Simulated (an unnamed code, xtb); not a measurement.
Relative energy of two structures of CH5Al2F

Structure a: a singlet given by its coordinates. Structure b: `[F][AlH][CH2][AlH2]`, a singlet. Both are isolated molecules in the gas phase, relaxed with r2SCAN-D4/def2-SVP; the shapes shown needn't be the lowest conformers.

a (Å):

```yaml
atoms:
  - { symbol: C, position_ang: [0.0694, 0.1459, 0.7687] }
  - { symbol: Al, position_ang: [1.4984, 0.9203, -0.2273] }
  - { symbol: Al, position_ang: [0.0169, -1.3761, -0.5540] }
  - { symbol: F, position_ang: [1.5346, -0.3661, -1.4385] }
  - { symbol: H, position_ang: [-1.1211, -1.3256, -1.6687] }
  - { symbol: H, position_ang: [0.7219, -2.7372, -0.1173] }
  - { symbol: H, position_ang: [0.3323, -0.1349, 1.8048] }
  - { symbol: H, position_ang: [2.5732, 2.0450, -0.4843] }
  - { symbol: H, position_ang: [-0.8447, 0.7651, 0.8177] }
```

Close contacts (Å): C1–Al2 1.91, C1–Al3 2.02, Al2–Al3 2.75, Al2–F4 1.77, Al3–F4 2.03, C1–H7 1.11, C1–H9 1.11, Al2–H8 1.58, Al3–H5 1.59, Al3–H6 1.59.

b (Å):

```json
{"atom": "C", "x (Å)": "-0.6732", "y (Å)": "-0.0568", "z (Å)": "0.3810"}
{"atom": "Al", "x (Å)": "-2.4907", "y (Å)": "-0.6156", "z (Å)": "0.6950"}
{"atom": "Al", "x (Å)": "0.3330", "y (Å)": "-0.9248", "z (Å)": "-1.0361"}
{"atom": "F", "x (Å)": "-3.6941", "y (Å)": "-0.0068", "z (Å)": "-0.2929"}
{"atom": "H", "x (Å)": "-2.9618", "y (Å)": "-1.6403", "z (Å)": "1.8026"}
{"atom": "H", "x (Å)": "-0.7015", "y (Å)": "1.0286", "z (Å)": "0.1645"}
{"atom": "H", "x (Å)": "-0.1386", "y (Å)": "-0.2302", "z (Å)": "1.3358"}
{"atom": "H", "x (Å)": "1.0065", "y (Å)": "-2.3399", "z (Å)": "-0.7573"}
{"atom": "H", "x (Å)": "0.4511", "y (Å)": "-0.2469", "z (Å)": "-2.4688"}
```

Estimate E(b) − E(a) at the level CCSD(T)/def2-SVP + ΔMP2/def2-TZVPP.

Calculated at CCSD(T)/def2-SVP + ΔMP2/def2-TZVPP: E(b) − E(a) = +0.088 eV, so structure a lies lower.

The same difference at several levels:

```json
{"level": "r2SCAN-D4/def2-SVP", "geometry": "r2SCAN-D4/def2-SVP", "E(b) − E(a) (eV)": "+0.252", "departure from the last row (eV)": "+0.164", "job, with rough time for the two": "optimisation, 52 s"}
{"level": "HF/def2-SVP", "geometry": "r2SCAN-D4/def2-SVP", "E(b) − E(a) (eV)": "+0.090", "departure from the last row (eV)": "+0.002", "job, with rough time for the two": "part of the CCSD(T) run"}
{"level": "MP2/def2-SVP", "geometry": "r2SCAN-D4/def2-SVP", "E(b) − E(a) (eV)": "+0.189", "departure from the last row (eV)": "+0.101", "job, with rough time for the two": "part of the CCSD(T) run"}
{"level": "CCSD(T)/def2-SVP", "geometry": "r2SCAN-D4/def2-SVP", "E(b) − E(a) (eV)": "+0.198", "departure from the last row (eV)": "+0.110", "job, with rough time for the two": "single point"}
{"level": "CCSD(T)/def2-SVP + ΔMP2/def2-TZVPP", "geometry": "r2SCAN-D4/def2-SVP", "E(b) − E(a) (eV)": "+0.088", "departure from the last row (eV)": "", "job, with rough time for the two": "single point, 22 s"}
```

None of the levels shown reverses the order. The largest departure from CCSD(T)/def2-SVP + ΔMP2/def2-TZVPP is that of r2SCAN-D4/def2-SVP, 0.164 eV. Levels run at GFN2-xTB geometries aren't shown. The last row adds to CCSD(T) the change of the MP2 difference between the two basis sets, here −0.110 eV.

With harmonic frequencies from r2SCAN-D4/def2-SVP (ideal gas, rigid rotor, one conformer each, 298.15 K, 1 atm): on the last row, ΔE + ΔZPE = +0.074 eV. A mode under 50 cm⁻¹ makes harmonic enthalpies and free energies unreliable, so none is given.

The correlated steps freeze 12 core orbitals. Codes used: unnamed code; the last row on 1 thread of Arm Neoverse V1 on a shared host.

Timing: 12 timed runs behind this (inputs of 9 atoms), on one thread of Arm Neoverse V1. The machines were shared, so the times are rough. The unnamed code was a development build.
